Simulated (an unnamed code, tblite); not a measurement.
Cost and result up the ladder for SiF2Me2 (C₂H₆F₂Si) (11 atoms). Charge 0, multiplicity 1. Geometry: PBE0-D4/def2-SVP.

Cartesian coordinates in Å:
```
Si 0.5364 0.2984 0.2116
F 2.0649 -0.2348 0.1016
F 0.6299 1.7342 0.9617
C -0.4258 -0.8671 1.2771
H -0.4928 -1.8624 0.8114
H -1.4493 -0.4962 1.4402
H 0.0575 -0.9809 2.2594
C -0.1261 0.5600 -1.4948
H -1.1580 0.9422 -1.4624
H -0.1282 -0.3822 -2.0642
H 0.4915 1.2887 -2.0415
```

The unnamed code on 4 threads of Intel Xeon on a shared host; xTB runs through tblite. Times are rough, summed over both states, and most runs start from the orbitals of an earlier one. PBE0-D4/def2-TZVP serves as the yardstick here, not as an exact answer. The other state is a doublet.

The xTB rows come from tblite.

Raw xTB energies of ions are shifted by several eV.

```csv
level,functions,vertical IE (eV),difference from PBE0-D4/def2-TZVP (eV)
r2SCAN-D4/def2-TZVP,197,10.97,-0.24
PBE0-D4/def2-TZVP,197,11.21,0.00
GFN2-xTB,31,14.67,3.46
PBE-D4/def2-TZVP (with forces),197,10.79,-0.42
GFN1-xTB,37,14.92,3.71
```

Q: Estimate how long each takes.

A: PBE-D4/def2-TZVP (with forces) 12 s; PBE0-D4/def2-TZVP 14 s; r2SCAN-D4/def2-TZVP 19 s. On shared hardware such times vary by a factor of up to 3.
